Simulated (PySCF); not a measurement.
Compound: C₄H₇FO₂S.
Geometry (GFN2-xTB, Å), atoms numbered from 1 in this order:
```
atom  x, y, z in Å
O1    -1.0966    1.8883    1.3868
S2    -0.7171    1.2886    0.1448
O3    -1.0107    2.0025   -1.0665
C4    -1.3454   -0.4278    0.0050
C5    -0.1001   -1.2740    0.1670
C6     1.0575   -0.5262   -0.5072
C7     1.0935    0.8525    0.1052
F8     1.5742    0.8215    1.3789
H9    -1.7892   -0.5116   -0.9822
H10   -2.0879   -0.5845    0.7787
H11   -0.2264   -2.2634   -0.2735
H12    0.1296   -1.3953    1.2274
H13    2.0020   -1.0502   -0.3543
H14    0.8719   -0.4229   -1.5769
H15    1.6402    1.6104   -0.4551
```

The calculation used wB97X-D/def2-SVPD in PySCF (dipole) on a GFN2-xTB geometry, gas phase.

Masses are those of the commonest isotopes; rigid-rotor values at the optimised geometry. The values belong to one conformer with, in the numbering `[O:1]=[S:2]1(=[O:3])[CH2:4][CH2:5][CH2:6][C@@H:7]1[F:8]`, O1–S2–C4–C5 -108°, S2–C4–C5–C6 -36°, C4–C5–C6–C7 54°, C5–C6–C7–F8 73°.

Problem. What are A, B and C (GHz)?

Solution. Ia = 207.36, Ib = 275.96, Ic = 342.23 u·Å²; 505379 MHz·u·Å²/I gives 2437, 1831 and 1477 MHz, that is A = 2.4372, B = 1.8314, C = 1.4767 GHz.

Problem. Classify the top.

Solution. An asymmetric top: κ = (2 × 1831 − 2437 − 1477)/(2437 − 1477) = -0.26.

Problem. Is it planar, by Δ = Ic − Ia − Ib?

Solution. Not planar: Δ = Ic − Ia − Ib = -141.08 u·Å². For a rigid frame Δ = −2 Σ m c², so Σ m c² = 70.54 u·Å² lies off the ab plane: 10.84 from hydrogen and 59.70 from heavier atoms. The atom farthest from that plane is 1.66 Å away.

Problem. Give the other two planar moments, Paa and Pbb, and the rms extents of the mass along the axes.

Solution. Paa = Σ m a² = (Ib + Ic − Ia)/2 = 205.42 and Pbb = Σ m b² = (Ia + Ic − Ib)/2 = 136.82 u·Å². With the mass M = 138.02 u, the rms extents √(P/M) along a, b and c are 1.22, 1.00, 0.71 Å.

Problem. Where do the levels up to J = 3 lie, in K?

Solution. Above 0(0,0), as E/k:
J = 1: 1(0,1) 0.159, 1(1,1) 0.188, 1(1,0) 0.205
J = 2: 2(0,2) 0.471, 2(1,2) 0.488, 2(1,1) 0.539, 2(2,1) 0.627, 2(2,0) 0.632
J = 3: 3(0,3) 0.928, 3(1,3) 0.936, 3(1,2) 1.037, 3(2,2) 1.103, 3(2,1) 1.128, 3(3,1) 1.294, 3(3,0) 1.295

Problem. Predict some low-J microwave lines.

Solution. The dipole components are |μa| = 4.42 D, |μb| = 3.17 D, |μc| = 0.55 D. The squared components, which scale the intensities, stand as 1.00 : 0.51 : 0.02 (a : b : c). Some lines, for components of 0.1 D or more:

```json
{"type": "b", "branch": "Q", "J(Ka,Kc)": "1(1,0) ← 1(0,1)", "MHz": "961", "lower level (cm⁻¹)": "0.110"}
{"type": "b", "branch": "Q", "J(Ka,Kc)": "3(2,1) ← 3(1,2)", "MHz": "1892", "lower level (cm⁻¹)": "0.721"}
{"type": "b", "branch": "Q", "J(Ka,Kc)": "2(2,1) ← 2(1,2)", "MHz": "2882", "lower level (cm⁻¹)": "0.339"}
{"type": "a", "branch": "R", "J(Ka,Kc)": "1(0,1) ← 0(0,0)", "MHz": "3308", "lower level (cm⁻¹)": "0.000"}
{"type": "b", "branch": "Q", "J(Ka,Kc)": "3(2,2) ← 3(1,3)", "MHz": "3477", "lower level (cm⁻¹)": "0.651"}
{"type": "b", "branch": "Q", "J(Ka,Kc)": "3(3,1) ← 3(2,2)", "MHz": "3980", "lower level (cm⁻¹)": "0.767"}
{"type": "a", "branch": "R", "J(Ka,Kc)": "2(1,2) ← 1(1,1)", "MHz": "6262", "lower level (cm⁻¹)": "0.131"}
{"type": "a", "branch": "R", "J(Ka,Kc)": "2(1,1) ← 1(1,0)", "MHz": "6971", "lower level (cm⁻¹)": "0.142"}
{"type": "b", "branch": "R", "J(Ka,Kc)": "2(2,1) ← 1(1,0)", "MHz": "8788", "lower level (cm⁻¹)": "0.142"}
{"type": "c", "branch": "R", "J(Ka,Kc)": "2(2,0) ← 1(1,0)", "MHz": "8905", "lower level (cm⁻¹)": "0.142"}
{"type": "b", "branch": "R", "J(Ka,Kc)": "3(1,3) ← 2(0,2)", "MHz": "9696", "lower level (cm⁻¹)": "0.327"}
{"type": "a", "branch": "R", "J(Ka,Kc)": "3(2,2) ← 2(2,1)", "MHz": "9924", "lower level (cm⁻¹)": "0.436"}
{"type": "a", "branch": "R", "J(Ka,Kc)": "3(2,1) ← 2(2,0)", "MHz": "10325", "lower level (cm⁻¹)": "0.439"}
{"type": "c", "branch": "R", "J(Ka,Kc)": "3(1,2) ← 2(0,2)", "MHz": "11798", "lower level (cm⁻¹)": "0.327"}
{"type": "b", "branch": "R", "J(Ka,Kc)": "3(3,1) ← 2(2,0)", "MHz": "13788", "lower level (cm⁻¹)": "0.439"}
{"type": "c", "branch": "R", "J(Ka,Kc)": "3(3,1) ← 2(2,1)", "MHz": "13904", "lower level (cm⁻¹)": "0.436"}
```

Not checked by GFN2-xTB frequencies. Zero-point vibration and centrifugal distortion are left out.

On x86-64 server, one thread, no GPU, shared host, this took 81 s wall. This is the wB97X-D/def2-SVPD job that gave the dipole, with the excitations it also computed.
